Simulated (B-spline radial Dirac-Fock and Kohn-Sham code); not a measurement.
These are calculated numbers from a radial atomic solver; the model is Dirac-Fock (average of configuration) total-energy differences with a finite nucleus, the Breit interaction including its frequency dependence, and self-energy and vacuum-polarisation corrections. Free neutral atoms.

Question: Order these X-ray lines by photon energy, lowest first.
A. Ra Mβ
B. Ag Lβ1
C. Sb Lβ15
D. Ac Mζ1
E. Nb Lβ4
F. Mo Lγ2

Answer: D (2291.2 eV), E (2322.2 eV), F (2833.4 eV), A (2963.4 eV), B (3152.1 eV), C (4101.4 eV).
